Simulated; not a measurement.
`OC(F)O[SiH2]F` + `[SiH3]S` → `F[SiH2]S[SiH3]` + `OC(O)F`  (ligand exchange at the Si–O bond)

Isolated molecules relaxed with PBE0-D4/def2-TZVP; ΔE leaves out vibrations. CBS: MP2 limit from def2 TZ/QZ plus the TZ coupled-cluster correction, frozen cores. This one scheme is used for every species. Functionals use def2-TZVPP. B3LYP here is the variant with VWN-RPA as its local correlation; programs differ in this. One conformer a species, not always the lowest.

`OC(F)O[SiH2]F`:

Cartesian coordinates in Å:
```
O 0.415 0.430 -2.222
C -0.239 -0.017 -1.127
F -0.163 -1.395 -1.047
O 0.316 0.500 0.022
Si 0.014 0.044 1.572
F -1.544 0.201 1.866
H 1.363 0.361 -2.058
H -1.296 0.237 -1.229
H 0.370 -1.365 1.819
H 0.762 1.004 2.403
```

`[SiH3]S`:

Cartesian coordinates in Å:
```
Si -0.089 -0.452 -0.257
S -0.582 1.315 0.838
H 0.572 -0.130 -1.547
H -1.389 -1.119 -0.507
H 0.799 -1.350 0.524
H 0.689 1.736 0.949
```

`F[SiH2]S[SiH3]`:

```xyz
9

F     1.412   -1.209    1.282
Si   -0.136   -1.333    0.904
S    -0.480   -0.793   -1.111
Si    0.070    1.280   -0.997
H    -0.539   -2.749    1.035
H    -0.866   -0.441    1.832
H    -0.709    1.982   -2.044
H     1.520    1.454   -1.249
H    -0.270    1.809    0.348
```

`OC(O)F`:

Cartesian coordinates in Å:
```
O -0.461 0.372 -1.039
C 0.001 0.298 0.259
O 0.584 -0.903 0.556
F -1.102 0.498 1.027
H 0.291 0.255 -1.627
H 0.732 1.076 0.503
H -0.045 -1.598 0.322
```

```tsv
level	ΔE (kJ/mol)
B3LYP-D4	41.7
ωB97M-V	39.7
B2PLYP	44.5
B3LYP	45.7
HF/def2-TZVPP	57.0
CCSD(T)/def2-TZVPP	42.3
MP2/def2-QZVPP	37.2
MP2/CBS(def2)	35.2
```

(1) What does CCSD(T)/CBS give? (Best estimate.)

Largest T1 diagnostic among the species: 0.012.

Answers

(1) The calculation gave: +38.7 kJ/mol. The listed levels differ from it by 3.0, 1.0, 5.8, 7.0, 18.3, 3.6, -1.5, -3.5 kJ/mol.

The D4 term adds −3.9 kJ/mol with B3LYP and −2.0 kJ/mol with PBE0; it sums over pairs of atoms, weighted by their polarisabilities, and B3LYP, whose exchange is more repulsive, gets the larger term. In def2-TZVPP, CCSD(T) changes the Hartree–Fock value by −14.7 kJ/mol (the triples alone add −3.0 kJ/mol) and MP2 changes it by −18.2 kJ/mol.

CCSD(T)/CBS has its own doubt, a few kJ/mol and more with outer-core shells, so smaller differences from it don't rank the levels.

Wall times of runs on species here (6 to 10 atoms): PBE0-D4/def2-TZVPP single point (4 runs), 2.1 to 7.5 s each on 2 to 4 threads; B97M-V/def2-TZVPP single point (3 runs), 4.8 to 15 s each on 2 threads; wB97M-V/def2-TZVPP single point (4 runs), 6.5 to 22 s each on 2 to 4 threads; CCSD(T)/def2-QZVPP single point, 13 s on one NVIDIA H100 GPU, with 2 threads; PBE0-D4/def2-TZVP relaxation (4 runs), 7.5 s to 2 min each on 2 to 4 threads; PBE0-D4/def2-TZVP vibrational analysis (3 runs), 28 s to 8.5 min each on 2 threads. They ran on Arm Neoverse V1 or Intel Xeon Platinum 8488C (where recorded). Some hosts and some GPUs were shared, and the program was a development build.
